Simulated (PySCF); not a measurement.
# Trend along the sixth-period p block: MI molecules

CCSD(T) with double-zeta basis sets in PySCF, for the lowest determinant that a PBE0 search found; no spin–orbit coupling. De refers to high-spin ground-configuration atoms.

```csv
M,basis,"reference, frozen orbitals",state (unpaired electrons),Re (Å),ωe (cm⁻¹),De (eV)
Tl,def2-SVP,"RHF, 8",singlet (closed shell),2.883,150,3.23
Pb,def2-SVP,"UHF, 8",doublet (π ↑),2.852,164,2.52
At,cc-pVDZ-PP,"RHF, 8",singlet (closed shell),2.838,173,1.40
```

The shortest bond is that of AtI (2.838 Å), the longest that of TlI (2.883 Å). TlI is bound most strongly (3.23 eV) and AtI least (1.40 eV).

The rows differ in basis set, which adds steps of its own.

The state changes along the series, so neighbouring rows are not always alike in their bonding.

Correlated steps freeze 8 core orbitals. Correlated levels converge slowly with the basis: in double zeta they bind strong bonds too weakly, by up to about 1 eV, and carry superposition errors of some tenths. These are scalar-relativistic numbers at best; spin–orbit coupling would shift them, the dissociation energy most. Where the molecule has an RHF reference, its open-shell atoms are computed with UHF. States were picked by a PBE0 search and need not be the measured ground states.
